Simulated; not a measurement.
Cf V, 94 electrons, occupied as [Xe] 4f14 5d9 5f9 6s2 6p6 (not the ground configuration). Method: scalar-relativistic Kohn-Sham, PBE, spin-polarised, spherical densities, finite nucleus; open shells are filled with parallel spins first (spin-orbit coupling, left out, can overturn this in heavy ions); Fermi nuclear charge, rms radius 5.84 fm (estimated from 0.836 A^(1/3) + 0.57 fm); computed with a radial shooting solver on a logarithmic mesh with Libxc functionals.

X-ray form factor f0, the Fourier transform of the density (f0(0) = 94):

sin(theta)/lambda (1/angstrom)  f0 (electrons)
0.05                                    93.173
0.1                                     90.819
0.15                                    87.276
0.2                                     82.992
0.25                                    78.404
0.3                                     73.859
0.4                                     65.656
0.5                                     58.942
0.6                                     53.454
0.8                                     44.849
1                                       38.309
1.25                                    32.013
1.5                                     26.975
2                                       19.535

Time and hardware: the calculation behind this took 0.44 s of wall time on one thread (processor not recorded).
